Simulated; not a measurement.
The numbers below are computed, except where a source is named.
These are the eigenvalues of the occupied orbitals of an atom or ion with whole-number occupations (hartree). Level of theory: scalar-relativistic Kohn-Sham, PBE, spin-polarised, spherical densities, finite nucleus; Fermi nuclear charge, rms radius of each element as measured or else 0.836 A^(1/3) + 0.57 fm (a radial shooting solver on a logarithmic mesh with Libxc functionals).

orbital  eigenvalue
1s up     -7602.223
1s down   -7602.222
2s up     -1569.485
2s down   -1569.484
2p up     -1155.127
2p down   -1155.127
3s up     -423.9827
3s down   -423.9819
3p up     -313.8880
3p down   -313.8872
3d up     -250.8200
3d down   -250.8193
4s up     -123.2901
4s down   -123.2891
4p up     -87.71826
4p down   -87.71720
4d up     -63.75601
4d down   -63.75492
4f up     -42.02417
4f down   -42.02311
5s up     -33.35217
5s down   -33.35017
5p up     -21.43339
5p down   -21.43156
5d up     -12.61195
5d down   -12.60966
6s up      -6.97379
6s down    -6.96861
5f up      -4.60535
5f down    -4.60218
6p up      -3.64206
6p down    -3.63639
6d up      -1.26677
6d down    -1.24557
7p up      -0.49317
6f up      -0.02015

Which element is it, and in what charge state? The configuration may be excited. Open shells, if any, are filled with parallel spins first.

Answer. Z = 115, moscovium, charge 0: Mc in [Rn] 5f14 6d10 7p3 6f2. The list shows which subshells hold electrons but not how many an open one holds; the 1s level, -7602.2 hartree, gives Z - s = 123.3 by -(Z - s)^2/2, which with screening and relativity narrows Z to a few neighbours, and the depths of the outer levels then fix element, charge and occupations together.

Run time: the run behind this took 0.45 s (wall time) on one thread (processor not recorded).
